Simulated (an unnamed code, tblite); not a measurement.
Species of one formula, C$_{10}$H$_{8}$CuF$_{6}$O$_{4}$ (doublet), each relaxed with PBE-D4/def2-SVP in the unnamed code.

The xTB rows come from tblite. HSE06 is defined as in plane-wave codes, on full-range PBE exchange. Correlated methods freeze 29 core orbitals. Single mean-field runs in def2-TZVP are fitted with def2-universal-jkfit.

Run but left out: HF/STO-3G (A: ⟨S²⟩ 2.00, where a pure state has 0.75).

Other spin states weren't relaxed.

A: cis-Cu(tfac)2 (C₁₀H₈CuF₆O₄)

| atom | x (Å) | y (Å) | z (Å) |
| --- | --- | --- | --- |
| C1 | -2.534 | 0.151 | 1.391 |
| C2 | -3.760 | -0.577 | 1.894 |
| C3 | -2.398 | 1.542 | 1.625 |
| C4 | -1.287 | 2.280 | 1.189 |
| C5 | -1.288 | 3.793 | 1.523 |
| C6 | 1.281 | -2.309 | -1.186 |
| C7 | 1.227 | -3.792 | -1.474 |
| C8 | 2.395 | -1.550 | -1.623 |
| C9 | 2.509 | -0.170 | -1.394 |
| C10 | 3.789 | 0.517 | -1.935 |
| Cu11 | 0.007 | 0.016 | -0.006 |
| F12 | -1.355 | 3.977 | 2.863 |
| F13 | -2.372 | 4.393 | 0.976 |
| F14 | -0.190 | 4.403 | 1.067 |
| F15 | 3.881 | 0.346 | -3.275 |
| F16 | 4.890 | -0.040 | -1.378 |
| F17 | 3.798 | 1.827 | -1.674 |
| O18 | -1.684 | -0.575 | 0.774 |
| O19 | -0.268 | 1.872 | 0.550 |
| O20 | 0.279 | -1.841 | -0.548 |
| O21 | 1.698 | 0.602 | -0.796 |
| H22 | -3.445 | -1.381 | 2.590 |
| H23 | -4.263 | -1.075 | 1.042 |
| H24 | -4.474 | 0.094 | 2.405 |
| H25 | -3.194 | 2.068 | 2.168 |
| H26 | 0.324 | -4.012 | -2.080 |
| H27 | 1.110 | -4.345 | -0.520 |
| H28 | 2.124 | -4.157 | -2.006 |
| H29 | 3.203 | -2.058 | -2.164 |

B: trans-Cu(tfac)2 (C10H8CuF6O4)

```xyz
29

C     1.758   -2.137   -0.872
C     2.623   -2.716   -1.967
C     1.637   -2.820    0.364
C     0.852   -2.341    1.423
C     0.826   -3.202    2.710
C    -1.764    2.133    0.869
C    -2.632    2.711    1.963
C    -1.636    2.821   -0.363
C    -0.850    2.342   -1.422
C    -0.815    3.209   -2.706
Cu   -0.005   -0.003   -0.002
F     2.077   -3.341    3.209
F     0.358   -4.443    2.436
F     0.052   -2.659    3.656
F    -0.356    4.451   -2.423
F    -2.062    3.343   -3.216
F    -0.030    2.672   -3.646
O     1.178   -1.036   -1.159
O     0.151   -1.282    1.473
O    -1.194    1.026    1.152
O    -0.154    1.280   -1.474
H     3.417   -1.986   -2.227
H     2.011   -2.855   -2.881
H     3.086   -3.678   -1.681
H     2.180   -3.764    0.502
H    -2.011    2.882    2.866
H    -3.404    1.968    2.247
H    -3.119    3.657    1.666
H    -2.173    3.769   -0.499
```

C: Cu(acac)(hfac) (C₁₀H₈CuF₆O₄)

```tsv
atom	x (Å)	y (Å)	z (Å)
C1	-1.8097	-2.2766	-0.0462
C2	-2.0034	-3.7493	-0.3329
C3	-2.8992	-1.5041	0.4153
C4	-2.8263	-0.1177	0.6776
C5	-4.0587	0.6239	1.1461
C6	1.8013	2.2273	0.1031
C7	2.0075	3.7176	0.4622
C8	2.8967	1.4936	-0.3896
C9	2.7698	0.1334	-0.7284
C10	4.0131	-0.6182	-1.2592
Cu11	-0.0368	-0.0112	-0.0169
F12	1.7263	3.9198	1.7638
F13	1.1829	4.4875	-0.2734
F14	3.2748	4.1298	0.2391
F15	3.7594	-1.1243	-2.4811
F16	4.3205	-1.6379	-0.4341
F17	5.0966	0.1834	-1.3548
O18	-0.6285	-1.8367	-0.2724
O19	-1.7796	0.6096	0.5521
O20	0.6169	1.8242	0.3034
O21	1.7378	-0.5979	-0.6534
H22	-2.9712	-4.1304	0.0403
H23	-1.9505	-3.9147	-1.4295
H24	-1.1706	-4.3251	0.1166
H25	-3.8614	-2.0091	0.5698
H26	-4.3029	1.4218	0.4154
H27	-3.8368	1.1318	2.1064
H28	-4.9332	-0.0397	1.2709
H29	3.8652	1.9893	-0.5100
```

**Question.** Estimate which lies lowest at each level, and how far above it the others are (kJ/mol).

**Answer.** 
```csv
level,A,B,C
GFN1-xTB,1.7,0.0,11.6
GFN2-xTB,3.0,0.0,15.9
HF/def2-SVP,2.4,1.4,0.0
PBE-D4/def2-SVP,4.8,3.9,0.0
PBE-D4/def2-TZVP,2.0,1.0,0.0
r2SCAN-D4/def2-TZVP,1.7,0.6,0.0
PBE0-D4/def2-SVP,3.8,2.9,0.0
PBE0-D4/def2-TZVP,1.5,0.5,0.0
HSE06-D4/def2-TZVP,1.6,0.6,0.0
RPA@PBE/def2-SVP,6.3,5.4,0.0
MP2/def2-SVP,3.8,2.8,0.0
```
Point groups (tolerance 0.1 Å): A not assigned, B C2h, C not assigned. A and B have the same bonds, so they are conformers or stereoisomers.

Run times (inputs of 29 atoms), on AMD EPYC 7R13: PBE0-D4/def2-SVP single point in the unnamed code (3 runs), 13 to 16 s each on one NVIDIA H100 GPU, with 2 threads; PBE-D4/def2-SVP single point in the unnamed code (3 runs), 11 to 17 s each on one NVIDIA H100 GPU, with 2 threads; r2SCAN-D4/def2-TZVP single point in the unnamed code (3 runs), 15 to 17 s each on one NVIDIA H100 GPU, with 2 threads; PBE-D4/def2-TZVP single point in the unnamed code (3 runs), 13 to 18 s each on one NVIDIA H100 GPU, with 2 threads; PBE0-D4/def2-TZVP single point in the unnamed code (3 runs), 14 to 20 s each on one NVIDIA H100 GPU, with 2 threads. The hosts and some GPUs were shared, and the unnamed code was a development build.
